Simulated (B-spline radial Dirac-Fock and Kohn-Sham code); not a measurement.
## Characteristic X-ray lines: Th²⁺

System: thorium as Th²⁺ in the configuration 1s2 2s2 2p6 3s2 3p6 3d10 4s2 4p6 4d10 4f14 5s2 5p6 5d10 5f1 6s2 6p6 6d1, inside a Watson sphere of charge -2 and radius 3 Å (a model of the Madelung potential; inside it an electron's potential energy is raised by 9.6 eV).

Method: Dirac-Fock energy differences between relaxed states, corrected for Breit and QED terms. Computed with an atomic code on a B-spline grid. A line energy is the difference of two single-hole energies; the list is a selection of electric-dipole transitions between resolved j subshells. Electron correlation is not included.

| line | energy (keV) | wavelength (Å) |
| --- | --- | --- |
| K-P3 | 109.624 | 0.11310 |
| K-P2 | 109.616 | 0.11311 |
| K-O3 | 109.453 | 0.11328 |
| K-O2 | 109.407 | 0.11332 |
| Kβ2' (K-N3) | 108.669 | 0.11409 |
| Kβ2'' (K-N2) | 108.466 | 0.11431 |
| Kβ1 (K-M3) | 105.590 | 0.11742 |
| Kβ3 (K-M2) | 104.805 | 0.11830 |
| Kα1 (K-L3) | 93.343 | 0.13283 |
| Kα2 (K-L2) | 89.950 | 0.13784 |
| L1-P3 | 20.459 | 0.60602 |
| L1-P2 | 20.451 | 0.60626 |
| Lγ4 (L1-O3) | 20.288 | 0.61112 |
| L1-O2 | 20.242 | 0.61251 |
| L2-P1 | 19.646 | 0.63108 |
| Lγ6 (L2-O4) | 19.598 | 0.63264 |
| Lγ3 (L1-N3) | 19.504 | 0.63568 |
| L2-O1 | 19.395 | 0.63927 |
| Lγ2 (L1-N2) | 19.301 | 0.64239 |
| Lγ1 (L2-N4) | 18.974 | 0.65344 |
| Lγ5 (L2-N1) | 18.357 | 0.67541 |
| Lβ3 (L1-M3) | 16.424 | 0.75488 |
| L3-P1 | 16.254 | 0.76281 |
| Lβ5 (L3-O5) | 16.212 | 0.76477 |
| L3-O4 | 16.205 | 0.76509 |
| Lβ1 (L2-M4) | 16.200 | 0.76533 |
| Lβ7 (L3-O1) | 16.002 | 0.77480 |
| Lβ4 (L1-M2) | 15.640 | 0.79272 |
| Lβ2 (L3-N5) | 15.619 | 0.79379 |
| Lβ15 (L3-N4) | 15.582 | 0.79571 |
